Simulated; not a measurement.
All-electron atom: the magnesium ion Mg9+ in [He] 2s1.

Calculated with a radial shooting solver on a logarithmic mesh with Libxc functionals: Dirac Kohn-Sham, LDA (Slater exchange, Perdew-Wang correlation), spin-unpolarised, spherical densities, finite nucleus; Fermi nuclear charge, rms radius 3.057 fm.

Energy parts (eV):
total: -4066.213
kinetic: 4076.257
electron-nucleus: -8481.887
Hartree: 539.005
exchange-correlation: -199.588

Orbitals (lengths in bohr, moments of r in powers of bohr; <r^-3> diverges for s and p1/2; r(90%) holds 90 % of the orbital's charge):
| orbital | occ. | eigenvalue (eV) | r(90%) | <1/r> | <r^-3> | <r> | small-component weight |
|---|---|---|---|---|---|---|---|
| 1s1/2 | 2 | -1622.696 | 0.232 | 11.66 | - | 0.1298 | 1.80e-03 |
| 2s1/2 | 1 | -346.5335 | 0.855 | 2.653 | - | 0.5593 | 3.72e-04 |
| 2p1/2 | 0 | -327.1631 | 0.783 | 2.592 | - | 0.4866 | 3.56e-04 |
| 2p3/2 | 0 | -326.5844 | 0.785 | 2.584 | 48.03 | 0.4878 | 3.55e-04 |
| 3s1/2 | 0 | -142.1071 | 1.89 | 1.133 | - | 1.309 | 1.53e-04 |

The highest occupied level is 2s1/2 at -346.53 eV. For comparison, the ionisation energy in NIST's Atomic Spectra Database is 367.49 eV (theoretical). In exact Kohn-Sham theory the highest level is minus the ionisation energy, but local and semilocal functionals leave it too shallow, through self-interaction and a potential that decays too fast; potentials with the right tail come closer. Summed over all electrons, <r^2> = 0.4109 bohr^2, which gives a Langevin (diamagnetic) susceptibility term of -0.325 x 10^-6 cm^3/mol. The density falls to 0.001 e/bohr^3 at r = 1.36 bohr.

Beside tabulated values, note that spin-unpolarised runs miss the spin-polarisation part of the exchange energy of open shells.

The run behind this took 0.02 s of wall time on one thread (processor not recorded).
